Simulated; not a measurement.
Consider the substitution at a C–C bond: `COCCF` + `C[SiH2]N` → `C[SiH2]NCF` + dimethyl ether.

Gas-phase electronic energies from the program, PBE0-D4/def2-TZVP geometries. CBS: MP2 limit from def2 TZ/QZ plus the TZ coupled-cluster correction, frozen cores. DFT in def2-TZVPP. B3LYP here is the variant with VWN-RPA as its local correlation; programs differ in this. One conformer a species, not always the lowest.

`COCCF`:

Cartesian coordinates in Å:
```
C 0.187 -1.504 -0.722
O -0.676 -0.401 -0.862
C -0.152 0.812 -0.398
C -0.220 0.995 1.096
F 0.735 0.228 1.746
H -0.276 -2.337 -1.252
H 1.167 -1.298 -1.173
H 0.339 -1.782 0.325
H 0.888 0.945 -0.733
H -0.756 1.604 -0.854
H -1.202 0.695 1.474
H -0.033 2.043 1.353
```

`C[SiH2]N`:

Cartesian coordinates in Å:
```
C -0.073 -0.791 1.151
Si 0.443 -0.121 -0.518
N -0.395 1.275 -1.073
H 0.518 -1.675 1.409
H -1.128 -1.081 1.151
H 0.073 -0.047 1.938
H 0.234 -1.186 -1.537
H 1.887 0.238 -0.453
H -1.343 1.209 -1.403
H -0.215 2.179 -0.667
```

`C[SiH2]NCF`:

Cartesian coordinates in Å:
```
C -1.721 -0.084 -0.484
Si -0.253 -1.134 -0.020
N 1.196 -0.178 -0.130
C 1.310 1.135 0.348
F 1.391 1.204 1.749
H -1.892 0.711 0.246
H -1.594 0.367 -1.470
H -2.621 -0.705 -0.506
H -0.481 -1.716 1.334
H -0.059 -2.266 -0.965
H 2.074 -0.675 -0.148
H 2.217 1.617 -0.026
H 0.433 1.724 0.071
```

`COC`:

```xyz
9

C    -0.191   -0.557    1.001
O    -0.790   -0.158   -0.199
C     0.099    0.539   -1.024
H     0.663   -1.227    0.823
H    -0.941   -1.090    1.585
H     0.165    0.306    1.582
H     0.965   -0.080   -1.298
H    -0.439    0.815   -1.932
H     0.469    1.453   -0.538
```

```tsv
level	ΔE (kJ/mol)	difference from CCSD(T)/CBS
PBE-D4	2.6	-6.8
r2SCAN-D4	5.4	-4.0
B3LYP-D4	3.6	-5.8
ωB97X-V	6.3	-3.1
ωB97M-V	7.8	-1.6
B2PLYP	6.1	-3.3
PBE	3.7	-5.7
PBE0	6.0	-3.4
MP2/def2-TZVPP	6.9	-2.5
SCS-MP2/def2-TZVPP	6.6	-2.8
CCSD/def2-TZVPP	8.2	-1.2
HF/def2-QZVPP	8.7	-0.7
MP2/def2-QZVPP	8.2	-1.2
SCS-MP2/def2-QZVPP	7.9	-1.5
HF/CBS(def2)	8.7	-0.7
CCSD/CBS(def2)	10.3	0.9
CCSD(T)/CBS	9.4	0
```

Largest T1 diagnostic among the species: 0.011.

CCSD(T)/CBS has its own doubt, a few kJ/mol and more with outer-core shells, so smaller differences from it don't rank the levels.

Wall-clock times of runs on species here (9 to 13 atoms): PBE0-D4/def2-TZVPP single point (4 runs), 1.1 to 3.6 s each; B3LYP-D4/def2-TZVPP single point (4 runs), 1.3 to 6 s each; wB97X-V/def2-TZVPP single point (4 runs), 3 to 9.5 s each; wB97M-V/def2-TZVPP single point (4 runs), 3.9 to 14 s each; PBE0-D4/def2-TZVP relaxation (4 runs), 6 to 48 s each; CCSD(T)/def2-TZVPP single point (4 runs), 17 s to 4.9 min each. They ran on 2 to 4 threads of Arm Neoverse V1 (where recorded). Some hosts were shared, so the times are rough. The program was a development build.
